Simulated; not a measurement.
Species: Ge29H30(F)6 nanodot, groups spread as far apart as possible, charge 0, multiplicity 1, gas phase. Level: PBE-D3(BJ)/def2-SVP.  1 Ha = 27.2114 eV.

```
state (all at the geometry of the parent)  total energy (Ha)
-----------------------------------------  -----------------
parent, N electrons                             -60833.59915
N − 1 electrons                                 -60833.32390
N + 1 electrons                                 -60833.66086
```

The Kohn–Sham HOMO–LUMO gap of the parent is 3.24 eV, and the atom farthest from the centroid lies 6.1 Å from it.

Task: Work out the vertical ionisation energy, the vertical electron affinity and the fundamental gap. Read what the fundamental gap exceeds the Kohn–Sham gap by as a charging energy e²/C, and give C and the radius of a conducting sphere of that capacitance.

Result: IE = E(N − 1) − E(N) = 0.27525 Ha = 7.49 eV. EA = E(N) − E(N + 1) = 0.06171 Ha = 1.68 eV. Both are measured against an electron at rest far away. Fundamental gap IE − EA = 5.81 eV. The basis has no diffuse functions, which puts the anion too high, so the affinity is too small and the gap too large. Charging energy U = 5.81 − 3.24 = 2.57 eV. C = e²/U = 0.1602 aF·eV / 2.57 eV = 0.062 aF. A sphere has C = 4πε₀R, so R = 14.40 eV·Å / U = 5.6 Å, against 6.1 Å to the farthest nucleus. The reading is a model: it holds as far as a semilocal functional adds the electron as a classical charge, and a dielectric around the species lowers U.
